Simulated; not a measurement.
Values are calculated unless marked as measured or tabulated.
Initial-state core-level shifts of the polonium ion Po+ when its valence configuration changes from [Hg] 6p3. Code: a radial shooting solver on a logarithmic mesh with Libxc functionals. Model: scalar-relativistic Kohn-Sham, LDA (Slater exchange, Perdew-Wang correlation), spin-polarised, spherical densities, point nucleus; open shells are filled with parallel spins first (spin-orbit coupling, left out, can overturn this in heavy ions). Shifts are changes of the shell-averaged eigenvalues in eV (positive: less bound).

valence                          2s       3s       3d       5p
[Xe] 4f13.5 5d10 6s2 6p3.5  -11.979  -13.109  -13.015   -4.717
[Xe] 4f13 5d10 6s2 6p4      -24.155  -26.427  -26.239   -9.444
[Xe] 4f14 5d10 6p5           -3.647   -3.675   -3.669   -3.541
[Xe] 4f14 5d8 6s2 6p5       -14.178  -13.847  -13.926  -11.464
[Xe] 4f14 5d9 6s2 6p4        -7.059   -6.906   -6.943   -5.784
[Xe] 4f14 5d9 6s1 6p5        -8.796   -8.657   -8.691   -7.457
[Xe] 4f12 5d10 6s2 6p5      -49.098  -53.689  -53.317  -18.937
[Xe] 4f14 5d10 6s1.5 6p3.5   -0.908   -0.916   -0.914   -0.887
[Xe] 4f14 5d9 6p6           -10.518  -10.393  -10.425   -9.112

Time and hardware: 10 timed runs behind this took 0.34 to 0.47 s of wall time each (median 0.37 s), on one thread (processor not recorded).
